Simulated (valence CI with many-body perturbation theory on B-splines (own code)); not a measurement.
## Lr XXXI: what the settings do

Computed by valence CI with perturbative core correlation (CI+MBPT): five valence electrons over a frozen Dirac-Fock core [Xe] 4f14, a basis of 6 s, 6 p, 5 d, 5 f, 1 g functions for each j, with the one-electron correlation potential Σ1 (screened to all orders), the two-electron term Σ2, the three-electron term Σ3, Breit, model QED; selected single and double excitations, second order for the rest, scaled by the run's own slope (own B-spline code, finite nucleus).

No measured spectrum was set against this ion. As an estimate, large intervals hold to a few tenths of a per cent, small ones and those within an open d or f shell to about a per cent. Only levels of the ground parity were solved; by the run's estimate the other parity begins above the list, which can be wrong where configurations are misplaced.

The reference run has the lowest level (5d3/2^4 5d5/2) J=5/2 and an ionisation energy of 924.085 eV. Its largest variational space holds 9995 state functions.

Levels are named by their leading jj configuration (3d3/2^4 stands for four electrons in 3d with j = 3/2), which in mixed levels can hold well under half, so a name can repeat and another be missing. Letters in brackets count levels of one name in rising energy.

Changed runs:
A. box radius (bohr) 6.079 → 3.21
B. highest l in the core sums 6 → 5; scale of Σ1 1 → 0
C. Breit term on → off
D. cutoff of virtual states (hartree) 21218 → 204.17 (bad on purpose)

Excitation energies of the reference run in cm⁻¹, and shifts in cm⁻¹:

```csv
Level,Reference,A,B,C,D
(5d3/2^3 5d5/2^2) J=5/2 [a],152430,+0.8,-1710,+2579,-105
(5d3/2^3 5d5/2^2) J=7/2 [a],178513,+1.5,-1678,+2674,-87
(5d3/2^3 5d5/2^2) J=3/2 [a],181804,+1.3,-1679,+2508,-90
(5d3/2^3 5d5/2^2) J=11/2,185146,+1.3,-1674,+2975,-85
(5d3/2^3 5d5/2^2) J=9/2,194400,+2.0,-1699,+2822,-86
(5d3/2^3 5d5/2^2) J=5/2 [b],201604,+2.3,-1724,+2708,-96
(5d3/2^3 5d5/2^2) J=1/2,209116,+2.0,-1755,+2635,-92
(5d3/2^3 5d5/2^2) J=7/2 [b],211082,+2.3,-1699,+2703,-86
(5d3/2^3 5d5/2^2) J=3/2 [b],248742,+2.3,-1755,+2591,-96
(5d3/2^2 5d5/2^3) J=5/2 [a],328982,+1.5,-3343,+5067,-195
(5d3/2^2 5d5/2^3) J=7/2 [a],348622,+2.2,-3383,+5260,-192
(5d3/2^2 5d5/2^3) J=11/2,353058,+2.1,-3374,+5533,-190
Ionisation energy (eV),924.085,+0.0022,-2.225,+0.377,-0.205
```

Cost: 5 timed runs behind this took 71 to 83 s of wall time each (median 78 s), on one thread of Arm Neoverse V2. The hosts were shared, so the times are rough.
